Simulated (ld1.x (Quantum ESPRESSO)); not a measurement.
## PBE PAW dataset for Tm (Z = 69), scalar-relativistic all-electron reference.

Input for ld1.x (Quantum ESPRESSO) 7.5:

```
&input
   title='Tm', zed=69., rel=1, dft='PBE', iswitch=3,
   config='[Xe] 4f12 5d1 6s2 6p0',
   nld=3, rlderiv=3.00, eminld=-6.0, emaxld=5.0, deld=0.02
 /
 &inputp
   pseudotype=3, lpaw=.true., tm=.true., lloc=-1, rcloc=1.45,
   nlcc=.true., new_core_ps=.true.,
   which_augfun='PSQ', rmatch_augfun_nc=.true.,
   file_pseudopw='Tm.UPF', file_wfcaegen='ae.wfc', file_wfcncgen='nc.wfc', file_beta='beta', file_chi='chi', file_wfcusgen='us.wfc'
 /
6
5S  1  0   2.00   0.00  1.55  1.95  0.0
6S  2  0   2.00   0.00  1.55  1.95  0.0
5P  2  1   6.00   0.00  2.50  2.75  0.0
6P  3  1   0.00   0.00  2.50  2.75  0.0
5D  3  2   1.00   0.00  1.90  2.05  0.0
5D  3  2   0.00   0.40  1.90  2.05  0.0
 &test
   configts(1)='5s2 5p6 5d1 6s2 6p0'
 /
```

Command:

```bash
ld1.x < Tm.in > Tm.out
```

Output (shortened: banner, matrices, multipoles, cross overlaps and the repeated all-electron block are left out):

```
Program LD1 v.7.5
     --------------------------- All-electron run ----------------------------

     Tm
     scalar relativistic calculation

     atomic number is 69.00
     dft =PBE   lsd =0 sic =0 latt =0  beta=0.20 tr2=1.0E-14
     Exchange-correlation= PBE
                           (   1   4   3   4   0   0   0)
     mesh =1269 r(mesh) = 101.07810 a.u. xmin = -7.00 dx = 0.01250
     1 Ry =  13.60569312 eV, c = 137.03599908

     n l     nl                  e(Ry)          e(Ha)          e(eV)
     1 0     1S 1( 2.00)     -4358.3698     -2179.1849    -59298.6417
     2 0     2S 1( 2.00)      -735.7660      -367.8830    -10010.6061
     2 1     2P 1( 6.00)      -649.6279      -324.8139     -8838.6378
     3 0     3S 1( 2.00)      -165.8262       -82.9131     -2256.1799
     3 1     3P 1( 6.00)      -139.7481       -69.8741     -1901.3703
     4 0     4S 1( 2.00)       -33.1176       -16.5588      -450.5878
     4 1     4P 1( 6.00)       -24.5410       -12.2705      -333.8978
     3 2     3D 1(10.00)      -107.5734       -53.7867     -1463.6101
     5 0     5S 1( 2.00)        -4.2380        -2.1190       -57.6612
     5 1     5P 1( 6.00)        -2.2334        -1.1167       -30.3868
     4 2     4D 1(10.00)       -13.1553        -6.5776      -178.9867
     4 3     4F 1(12.00)        -0.7031        -0.3515        -9.5660
     5 2     5D 1( 1.00)        -0.1450        -0.0725        -1.9725
     6 0     6S 1( 2.00)        -0.3301        -0.1651        -4.4918
     6 1     6P 1( 0.00)        -0.0982        -0.0491        -1.3363

     final scf error:  7.2E-15 reached in  29 iterations

     Etot =  -27134.584776 Ry,  -13567.292388 Ha, -369184.833484 eV

     Ekin =   29498.032809 Ry,   14749.016404 Ha,  401341.182130 eV
     Encl =  -66664.923321 Ry,  -33332.461660 Ha, -907022.488769 eV
     Eh   =   10601.799770 Ry,    5300.899885 Ha,  144244.834216 eV
     Exc  =    -569.494034 Ry,    -284.747017 Ha,   -7748.361060 eV

     normalization and overlap integrals

     s(1S/1S) =  1.000000  <r> =   0.0200  <r2> =    0.0005  r(max) =   0.0126
     s(2S/2S) =  1.000000  <r> =   0.0849  <r2> =    0.0085  r(max) =   0.0718
     s(2P/2P) =  1.000000  <r> =   0.0754  <r2> =    0.0069  r(max) =   0.0588
     s(3S/3S) =  1.000000  <r> =   0.2210  <r2> =    0.0558  r(max) =   0.2026
     s(3P/3P) =  1.000000  <r> =   0.2203  <r2> =    0.0563  r(max) =   0.2001
     s(4S/4S) =  1.000000  <r> =   0.4974  <r2> =    0.2793  r(max) =   0.4623
     s(4P/4P) =  1.000000  <r> =   0.5277  <r2> =    0.3169  r(max) =   0.4860
     s(3D/3D) =  1.000000  <r> =   0.1999  <r2> =    0.0469  r(max) =   0.1638
     s(5S/5S) =  1.000000  <r> =   1.2134  <r2> =    1.6581  r(max) =   1.0815
     s(5P/5P) =  1.000000  <r> =   1.4377  <r2> =    2.3551  r(max) =   1.2410
     s(4D/4D) =  1.000000  <r> =   0.5699  <r2> =    0.3770  r(max) =   0.4983
     s(4F/4F) =  1.000000  <r> =   0.7581  <r2> =    0.7640  r(max) =   0.4921
     s(5D/5D) =  1.000000  <r> =   2.8883  <r2> =   10.6263  r(max) =   1.8746
     s(6S/6S) =  1.000000  <r> =   3.7391  <r2> =   15.9473  r(max) =   3.1689
     s(6P/6P) =  1.000000  <r> =   5.4597  <r2> =   34.6531  r(max) =   4.3859

     ------------------------ End of All-electron run ------------------------

     --------------------- Generating PAW atomic setup --------------------

      Generating local potential from pseudized AE potential:
      Matching radius rcloc =   1.4500

      Local pseudo, rcloc= 1.442 Estimated cut-off energy=    12.01 Ry

      Computing core charge for nlcc:

       r > 0.95 : true rho core
      Core charge pseudized with two Bessel functions
      Integrated core pseudo-charge :  26.04
      Wfc-us  5S rcutus= 1.946  Estimated cut-off energy=    14.54 Ry
      Wfc-us  6S rcutus= 1.946  Estimated cut-off energy=    29.23 Ry
      Wfc-us  5P rcutus= 2.762  Estimated cut-off energy=    11.54 Ry
      Wfc-us  6P rcutus= 2.762  Estimated cut-off energy=    21.67 Ry
      Wfc-us  5D rcutus= 2.046  Estimated cut-off energy=    26.67 Ry
      Wfc-us  5D rcutus= 2.046  Estimated cut-off energy=    27.97 Ry

     Required augmentation: PSQ   radius:    2.750000

     Q pseudized with Bessel functions
     Expected ecutrho=     130.8744 due to l1=  0   l2=  0

     Estimated PAW energy = -634.276826 Ryd

     ------------------- End of pseudopotential generation -------------------

     Computing logarithmic derivative in   2.99566
     Computing logarithmic derivative in   2.99566
     Computing the partial wave expansion
     R is outside the sphere for l=    0 j= 0.00
     R is outside the sphere for l=    0 j= 0.00
     R is outside the sphere for l=    1 j= 0.00
     R is outside the sphere for l=    1 j= 0.00
     R is outside the sphere for l=    2 j= 0.00
     R is outside the sphere for l=    2 j= 0.00

     ---------------------- Testing the pseudopotential ----------------------

     Tm
     scalar relativistic calculation

     atomic number is 69.00   valence charge is 11.00
     dft = SLA  PW   PBX  PBC   lsd =0 sic =0 latt =0  beta=0.20 tr2=1.0E-14
     mesh =1269 r(mesh) = 101.07810 xmin = -7.00 dx = 0.01250

     n l     nl             e AE (Ry)        e PS (Ry)    De AE-PS (Ry)
     1 0     5S   1( 2.00)       -4.23802       -4.23784       -0.00019
     2 1     5P   1( 6.00)       -2.23339       -2.23326       -0.00013
     3 2     5D   1( 1.00)       -0.14497       -0.14494       -0.00003
     2 0     6S   1( 2.00)       -0.33014       -0.33014       -0.00000
     3 1     6P   1( 0.00)       -0.09821       -0.09821       -0.00000

     eps = 2.0E-15  iter = 28

     Etot =  -27134.584776 Ry,  -13567.292388 Ha, -369184.833484 eV
     Etotps =  -634.276816 Ry,    -317.138408 Ha,   -8629.775717 eV

     Ekin =     166.665104 Ry,      83.332552 Ha,    2267.594265 eV
     Encl =    -291.968126 Ry,    -145.984063 Ha,   -3972.428720 eV
     Ehrt =      60.521141 Ry,      30.260570 Ha,     823.432070 eV
     Ecxc =    -569.494936 Ry,    -284.747468 Ha,   -7748.373332 eV
     (Ecc =     -81.274566 Ry,     -40.637283 Ha,   -1105.796807 eV)

     ---------------------- End of pseudopotential test ----------------------
```

The ghost test of this file was not conclusive. Its overlap operator is not positive definite in a basis up to 400 Ry (lowest eigenvalue p -0.65), so the file is unfit for use: the generalised eigenproblem breaks down once the basis is large enough, and its test numbers describe a broken file.

Generation and configuration tests took about 1.2 s on one core of a shared server CPU.

Transferability test of the new file with ld1.x, input:

```
&input
   title='Tm', zed=69., rel=1, dft='PBE', iswitch=2,
   config='[Xe] 4f12 5d1 6s2 6p0'
 /
 &test
   file_pseudo='Tm.UPF', nconf=8,
   configts(1)='5s2 5p6 5d1 6s2 6p0',
   configts(2)='5s2 5p6 5d1 6s1 6p0',
   configts(3)='5s2 5p6 5d1 6s0 6p0',
   configts(4)='5s2 5p6 5d0 6s0 6p0',
   configts(5)='5s2 5p5 5d1 6s2 6p0',
   configts(6)='5s2 5p6 5d1 6s1 6p1',
   configts(7)='5s2 5p6 5d0 6s2 6p1',
   configts(8)='5s2 5p6 5d2 6s0 6p0'
 /
```

```bash
ld1.x < Tm.test.in > Tm.test.out
```

Pseudopotential blocks of its output, shortened (energy terms left out):

```
     ---------------------- Testing the pseudopotential ----------------------

     n l     nl             e AE (Ry)        e PS (Ry)    De AE-PS (Ry)
     1 0     5S   1( 2.00)       -4.23802       -4.23783       -0.00019
     2 1     5P   1( 6.00)       -2.23339       -2.23326       -0.00013
     3 2     5D   1( 1.00)       -0.14497       -0.14494       -0.00003
     2 0     6S   1( 2.00)       -0.33014       -0.33014       -0.00000
     3 1     6P   1( 0.00)       -0.09821       -0.09821       -0.00000

     eps = 4.4E-15  iter = 26

     Etot =  -27134.584776 Ry,  -13567.292388 Ha, -369184.833484 eV
     Etotps =  -634.276817 Ry,    -317.138408 Ha,   -8629.775727 eV

     ---------------------- End of pseudopotential test ----------------------
```

The test run then stopped with an error in new_paw_hamiltonian: “negative rho”.
